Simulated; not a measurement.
Reaction (redistribution): `CS[Si](F)(F)Cl` + `C[O][Zn][F]` → `CO[Si](F)(F)SC` + `[F][Zn][Cl]`

Isolated molecules relaxed with PBE0-D4/def2-TZVP; ΔE leaves out vibrations. CCSD(T)/CBS adds triple-zeta CCSD(T) − MP2 to the extrapolated MP2 energy (def2 sets, frozen cores). DFT in def2-TZVPP. B3LYP here is the variant with VWN-RPA as its local correlation; programs differ in this. Scalar relativity is left out up to krypton. Each species was taken in one conformer, which may not be the lowest.

| level | ΔE (kJ/mol) |
| --- | --- |
| PBE0-D4 | -117.8 |
| B3LYP-D4 | -118.7 |
| ωB97X-V | -120.0 |
| PBE0 | -116.8 |
| SCS-MP2/def2-TZVPP | -117.0 |
| CCSD(T)/def2-TZVPP | -119.6 |
| MP2/def2-QZVPP | -116.9 |
| MP2/CBS(def2) | -118.0 |

Q: What does CCSD(T)/CBS give? (Best estimate.)

A: the program gave: -123.5 kJ/mol. The listed levels differ from it by 5.7, 4.8, 3.5, 6.7, 6.5, 3.9, 6.6, 5.5 kJ/mol.

Largest T1 diagnostic among the species: 0.017.

In def2-TZVPP, CCSD(T) changes the Hartree–Fock value by +31.2 kJ/mol (the triples alone add +4.6 kJ/mol) and MP2 by +36.7 kJ/mol. From PBE to PBE0 (25 % exact exchange), in def2-TZVPP and without D4, ΔE moves by −14.0 kJ/mol.

Wall times of runs on species here: CCSD(T)/def2-TZVPP single point (2 runs), 14 s to 4.4 min each. They ran on 2 to 4 threads of AMD EPYC 7R13 or Arm Neoverse V1, plus one NVIDIA H100 GPU for one of the runs. Shared hosts and GPUs; development build.
